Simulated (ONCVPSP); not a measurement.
# BLYP ONCV dataset for Cm (Z = 96), fully relativistic all-electron reference.

- Element: curium
- Generator: ONCVPSP 4.0.1
- Type: optimised norm-conserving Vanderbilt (ONCV)
- Functional: BLYP
- Relativity: fully relativistic
- Frozen core: [Xe] 4f14 5d10 5f7
- Valence charge: 11
- Reference configuration: 6s2 6p6 6d1 7s1.75 7p0.25
- Partial waves: 6s+7s: rc 2.40 bohr, ncon 4, nbas 7, qcut 5 1/bohr, 2 projectors; 6p+7p: rc 2.40 bohr, ncon 3, nbas 7, qcut 7.1 1/bohr, 2 projectors; 6d: rc 2.45 bohr, ncon 3, nbas 8, qcut 4.4 1/bohr, 2 projectors, debl 2.7 Ha
- Local potential: polynomial inside 2.20 bohr (lpopt 5, dvloc0 0 Ha)
- Core correction: none

Open shells are filled in proportion to 2j + 1.

Calculated quality:

```
Cutoffs needed      : 14 Ha and 18 Ha (the cutoffs (Ha) at which the residual kinetic energy of the hardest occupied pseudo-wave falls to 1 and 0.1 mHa per electron)
Ghost test          : ghosts flagged at negative energy: s at -90.4 eV; no localised positive-energy state flagged; a true bound ghost makes a file unfit for plane-wave use
Configuration tests : 1 of 4 tests not solved or not reliable
```

Generation and tests took about 10 s on one core of a shared server CPU.
